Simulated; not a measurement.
A set of 12 reactions (hydrolysis), with CCSD(T)/CBS values in kJ/mol:

```
                                                        reaction      ΔE
         `C[O][Ga]([OH])[SH]` + H₂O → `C[O][Ga]([OH])[OH]` + H₂S    38.1
            `N[CH2][Zn][SiH3]` + H₂O → `[OH][Zn][SiH3]` + CH₃NH₂   -97.7
     `C[O][SnH]([CH3])[SH]` + H₂O → `C[O][SnH]([CH3])[OH]` + H₂S    46.2
              `C[SiH](F)B[SiH3]` + H₂O → `OB[SiH3]` + `C[SiH2]F`  -152.6
                `B/C=C\[SiH](N)F` + H₂O → `B/C=C/O` + `N[SiH2]F`    28.6
`N[Si@H](F)S[Si@@H](N)Cl` + H₂O → `N[Si@H](F)S[Si@@H](N)O` + HCl   -10.7
         `O[SiH2]C([SiH3])Cl` + H₂O → `OC([SiH3])Cl` + `O[SiH3]`    98.8
                 `C[O][Ge][NH2]` + H₂O → `[NH2][Ge][OH]` + CH₃OH    10.3
                 `C[CH2][Mg][Cl]` + H₂O → `C[CH2][Mg][OH]` + HCl    84.5
                        `OCN[SiH2]Br` + H₂O → `OCN[SiH2]O` + HBr    -2.7
                    `[CH3][Ge][OH]` + H₂O → `[OH][Ge][OH]` + CH₄  -109.9
                                 `C#CCCN` + H₂O → `NCCO` + `C#C`    65.8
```

Computed with an electronic-structure code on PBE0-D4/def2-TZVP structures; ΔE is electronic, products minus reactants. CCSD(T)/CBS adds triple-zeta CCSD(T) − MP2 to the extrapolated MP2 energy (def2 sets, frozen cores). This one scheme is used for every species. Double bonds are as drawn, so ΔE can hold a change between cis and trans. Functionals use def2-TZVPP. B3LYP here is the variant with VWN-RPA as its local correlation; programs differ in this. Elements past krypton have def2 core potentials. For Br, Ga, Ge, Mg, Sn outer-core shells are correlated without core-valence functions, which leaves a few kJ/mol of doubt a bond. Scalar relativity is left out up to krypton. Each species was taken in one conformer, which may not be the lowest.

Task: Give the mean, mean absolute and largest difference (level minus CCSD(T)/CBS, kJ/mol) for: r2SCAN-D4, B3LYP-D4, ωB97M-V, PBE, r2SCAN, PBE0, HF/def2-TZVPP, MP2/def2-TZVPP, SCS-MP2/def2-TZVPP, HF/def2-QZVPP, MP2/def2-QZVPP, HF/CBS(def2), MP2/CBS(def2), CCSD/CBS(def2). (Estimate.)

Result: The calculation gave: 
| level | mean | mean absolute | largest |
| --- | --- | --- | --- |
| r2SCAN-D4 | -5.1 | 5.7 | -23.3 |
| B3LYP-D4 | -5.5 | 5.9 | -16.6 |
| ωB97M-V | -4.8 | 5.3 | -13.4 |
| PBE | -5.0 | 7.1 | -31.4 |
| r2SCAN | -6.0 | 6.5 | -25.4 |
| PBE0 | -2.6 | 5.8 | -24.8 |
| HF/def2-TZVPP | -11.3 | 13.7 | -26.7 |
| MP2/def2-TZVPP | -2.0 | 3.4 | -10.5 |
| SCS-MP2/def2-TZVPP | -6.1 | 6.1 | -13.1 |
| HF/def2-QZVPP | -11.7 | 14.1 | -26.1 |
| MP2/def2-QZVPP | 0.2 | 3.2 | -7.6 |
| HF/CBS(def2) | -11.8 | 14.2 | -26.0 |
| MP2/CBS(def2) | 2.1 | 4.0 | 8.9 |
| CCSD/CBS(def2) | -0.8 | 1.1 | -3.0 |

The largest T1 diagnostic in the set is 0.016, for `[OH][Zn][SiH3]` (customary mark 0.02).

CCSD(T)/CBS is a level of theory with its own doubt, and the functionals carry their triple-zeta basis error, so these figures describe this set and don't rank the functionals.

Wall times of runs on species here (2 to 14 atoms): PBE0-D4/def2-TZVPP single point (35 runs), 0.2 to 47 s each on 2 to 4 threads, plus one NVIDIA H100 GPU for 4 of the runs; r2SCAN-D4/def2-TZVPP single point (35 runs), 0.45 to 29 s each on 2 to 4 threads, plus one NVIDIA H100 GPU for 4 of the runs; CCSD(T)/def2-QZVPP single point (10 runs), 0.95 to 87 s each on 2 threads, plus one NVIDIA H100 GPU for 3 of the runs; wB97M-V/def2-TZVPP single point (35 runs), 0.55 to 23 s each on 2 to 4 threads, plus one NVIDIA H100 GPU for 4 of the runs; CCSD(T)/def2-TZVPP single point (33 runs), 0.25 s to 15 min each on 2 to 4 threads, plus one NVIDIA H100 GPU for 11 of the runs; PBE0-D4/def2-TZVP vibrational analysis (23 runs), 0.8 s to 4.9 min each on 2 to 4 threads. They ran on various AMD EPYC, Arm Neoverse and Intel Xeon processors (where recorded). Some hosts and some GPUs were shared, and the program was a development build.
